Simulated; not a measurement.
Values are calculated unless marked as measured or tabulated.
Task: All-electron atom: Pu in [Rn] 5f6 7s2. Level of theory: Dirac Kohn-Sham, PBE, spin-unpolarised, spherical densities, point nucleus; open shells fill j = l - 1/2 first (a radial shooting solver on a logarithmic mesh with Libxc functionals). Some entries of the table are withheld. Estimate them.

orbital  occ.  eigenvalue (hartree)  <r> (bohr)
1s1/2       2                   (1)     0.01320
2s1/2       2             -844.7655     0.05462
2p1/2       2                   (2)     0.04412
2p3/2       4                   (3)     0.05464
3s1/2       2             -214.6298      0.1424
3p1/2       2             -201.0860      0.1336
3p3/2       4             -164.7623      0.1525
3d3/2       4             -143.6149      0.1313
3d5/2       6             -136.3411      0.1369
4s1/2       2             -55.30113      0.3089
4p1/2       2             -49.17052      0.3069
4p3/2       4             -39.59766      0.3440
4d3/2       4             -29.92698      0.3398
4d5/2       6             -28.18014      0.3508
4f5/2       6             -15.45790         (4)
4f7/2       8             -14.99422         (5)
5s1/2       2             -12.30936      0.6399
5p1/2       2              -9.89534      0.6643
5p3/2       4              -7.57389      0.7439
5d3/2       4              -4.05827         (6)
5d5/2       6              -3.71385         (7)
6s1/2       2              -1.78016       1.422
6p1/2       2              -1.08896       1.598
6p3/2       4              -0.72882       1.861
7s1/2       2              -0.14102       4.143
5f5/2       6                   (8)       1.432
5f7/2       0                   (9)       1.519

Result: 
(1) 1s1/2 eigenvalue (hartree): -4487.169
(2) 2p1/2 eigenvalue (hartree): -814.8431
(3) 2p3/2 eigenvalue (hartree): -658.1040
(4) 4f5/2 <r> (bohr): 0.3380
(5) 4f7/2 <r> (bohr): 0.3433
(6) 5d3/2 <r> (bohr): 0.8288
(7) 5d5/2 <r> (bohr): 0.8570
(8) 5f5/2 eigenvalue (hartree): -0.07605
(9) 5f7/2 eigenvalue (hartree): -0.03969

The run behind this took 0.25 s of wall time on one thread (processor not recorded).
